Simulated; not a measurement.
Two isomers of C2H6GeOS: A = `O/C(S)=[CH]\[GeH3]`, B = `C=[CH][GeH]([OH])[SH]`.

Isolated molecules relaxed with PBE0-D4/def2-TZVP; ΔE leaves out vibrations. CCSD(T)/CBS adds triple-zeta CCSD(T) − MP2 to the extrapolated MP2 energy (def2 sets, frozen cores). Functionals use def2-TZVPP. For Ge outer-core shells are correlated without core-valence functions, which leaves a few kJ/mol of doubt a bond. Scalar relativity is left out up to krypton. Each species was taken in one conformer, which may not be the lowest.

(1) Which is lower in electronic energy at CCSD(T)/CBS, and by how much? (Best estimate.)

(2) Give E(B) − E(A) in kJ/mol with CCSD/def2-TZVPP, CCSD(T)/def2-TZVPP, CCSD(T)/def2-SVP, LDA (SPW92), PBE-D4, r2SCAN-D4, BLYP-D4. (Estimate.)

(3) Does the order hold for the free energy at 298.15 K (harmonic terms from PBE0-D4)? (Estimate.)

Largest T1 diagnostic: 0.013.

## Answers

(1) The program gave: B, by 183.0 kJ/mol.

(2) The calculation gave: CCSD/def2-TZVPP -186.3, CCSD(T)/def2-TZVPP -182.4, CCSD(T)/def2-SVP -160.1, LDA (SPW92) -129.9, PBE-D4 -155.1, r2SCAN-D4 -166.2, BLYP-D4 -167.1. None reverses the order clearly.

(3) The program gave: Yes: G(B) − G(A) = -173.1 kJ/mol, for one conformer each.

At CCSD(T), def2-SVP lies +23.0 kJ/mol from the extrapolated value and def2-TZVPP +0.6 kJ/mol. In def2-TZVPP, CCSD(T) changes the Hartree–Fock value by +15.6 kJ/mol (the triples alone add +3.8 kJ/mol) and MP2 changes it by +12.4 kJ/mol.

Wall times of runs on species here (11 atoms): BLYP-D4/def2-TZVPP single point (2 runs), 1 to 3.2 s each; PBE0-D4/def2-TZVPP single point (2 runs), 1.6 to 4.2 s each; PBE0-D4/def2-TZVP relaxation (2 runs), 20 to 48 s each; CCSD(T)/def2-TZVPP single point (2 runs), 92 s to 4.9 min each. They ran on 4 threads of AMD EPYC 9R45 or Arm Neoverse V1 (where recorded). Some hosts were shared with other jobs. The program was a development build.
